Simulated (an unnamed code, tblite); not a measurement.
Spin states of Nb(NEt)F3 (C₂H₅F₃NNb), each relaxed with PBE-D4/def2-SVP in the unnamed code. Electronic energies in the gas phase.

In the def2 sets Nb takes a core potential; there is no spin–orbit coupling. The xTB rows come from tblite.

Singlet geometry (Cs within 0.1 Å):

Cartesian coordinates in Å:
```
Nb 2.169 -0.243 -0.292
N 0.551 0.002 0.339
C -0.790 0.195 0.794
C -1.814 0.112 -0.343
H -1.022 -0.567 1.574
H -0.863 1.186 1.301
H -2.840 0.265 0.046
H -1.613 0.886 -1.110
H -1.773 -0.880 -0.836
F 3.343 -0.144 1.179
F 2.473 1.133 -1.545
F 2.179 -1.944 -1.105
```

Triplet geometry:

Cartesian coordinates in Å:
```
Nb 2.1054 0.0939 0.5152
N 0.5515 0.4437 -0.6162
C -0.8159 0.3361 -0.8924
C -1.6994 -0.3675 0.1416
H -1.1954 1.3707 -1.1200
H -0.9061 -0.1508 -1.9036
H -2.7557 -0.3954 -0.1935
H -1.3573 -1.4099 0.3033
H -1.6574 0.1615 1.1151
F 2.8774 -1.2001 -0.6130
F 2.5321 -0.7501 2.1576
F 2.3206 1.8680 1.1059
```

Run but left out: HF/STO-3G, B2PLYP/def2-TZVP (singlet: restricted singlet, unstable in another Hartree–Fock run and untested here); HF/def2-SVP, HF/def2-TZVP, MP2/def2-SVP, MP2/def2-TZVP, CCSD/def2-SVP, CCSD(T)/def2-SVP (singlet: restricted singlet, unstable towards broken spin symmetry).

Only these spin states were relaxed.

```csv
level,triplet − singlet (kcal/mol),lowest of these
r2SCAN-D4/def2-TZVP,63.1,singlet
PBE0-D4/def2-TZVP,63.6,singlet
ωB97M-V/def2-TZVP,63.2,singlet
```

(1) Estimate the rows for GFN1-xTB, GFN2-xTB, PBE-D4/def2-TZVP.

(2) How do the metal–ligand distances follow the spin state?

## Answers

(1) 
```json
{"level": "GFN1-xTB", "triplet − singlet (kcal/mol)": "49.3", "lowest of these": "singlet"}
{"level": "GFN2-xTB", "triplet − singlet (kcal/mol)": "46.3", "lowest of these": "singlet"}
{"level": "PBE-D4/def2-TZVP", "triplet − singlet (kcal/mol)": "67.5", "lowest of these": "singlet"}
```

The xTB methods have no spin-polarisation term.

(2) 
| state | donor atoms | mean metal–ligand distance (Å) | range (Å) | Mulliken spin on the metal (PBE0) |
| --- | --- | --- | --- | --- |
| singlet | 4 | 1.853 | 1.75–1.89 | 0 |
| triplet | 4 | 1.903 | 1.88–1.95 | 1.03 |

⟨S²⟩ at PBE0-D4/def2-TZVP: singlet 0.00 (pure 0.00), triplet 2.01 (pure 2.00).

Wall-clock times with 12 atoms in the input: PBE-D4/def2-TZVP single point in the unnamed code (2 runs), 2.2 to 4.9 s each on 4 threads; r2SCAN-D4/def2-TZVP single point in the unnamed code (2 runs), 4.9 to 12 s each on 4 threads; PBE0-D4/def2-TZVP single point in the unnamed code (2 runs), 4 to 18 s each on 4 threads; PBE-D4/def2-SVP relaxation in the unnamed code (2 runs), 9 to 47 s each on 4 threads; wB97M-V/def2-TZVP single point in the unnamed code (2 runs), 11 to 62 s each on 4 threads. They ran on Arm Neoverse V2. The times give a sense of scale, and aren't a controlled comparison. The hosts were shared, so the times are rough. The unnamed code was a development build.
